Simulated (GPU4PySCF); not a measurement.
## Exercise with solution: oscillator strength and radiative lifetime

Al2(mu-Me)2(OMe)4 (C₆H₁₈Al₂O₄), SMILES C[O][Al]([CH3])[O]C.C[O][Al]([CH3])[O]C (of the two monomers; the molecule is their dimer bridged through two methyl groups, a hypothetical isomer, since aluminium alkoxides normally bridge through oxygen), neutral, multiplicity 1.

Geometry optimised at ωB97X-D3(BJ)/def2-TZVP. The isomer is the one that the SMILES or the coordinates give; other isomers of the formula were not compared. The values are those of a single conformer.

TDDFT-B3LYP/def2-SVPD (GPU4PySCF) puts the second excited singlet state at 6.47 eV (vertical), with the transition dipole (0.011, 0.358, 0.003) in atomic units.

**Question.** Find the oscillator strength, the wavelength and the radiative lifetime that this transition would have in vacuum if emission retraced absorption.

**Answer.** 
|μ|² = 0.1283 au, so |μ| = 0.91 D. ΔE = 6.47/27.211 = 0.2378 hartree. f = (2/3) ΔE |μ|² = 0.020 (the program prints 0.020).
λ = 1239.84/6.47 = 192 nm; ν = 52184 cm⁻¹.
Einstein's coefficient A = 0.6670 ν² f s⁻¹ (ν in cm⁻¹) = 3.7e7 s⁻¹, so τ = 1/A = 27 ns. This state is S2; the lower singlet has f = 0.001. The figure is the radiative limit of this one transition; relaxation, internal conversion, crossing to triplets and a medium change what is measured.
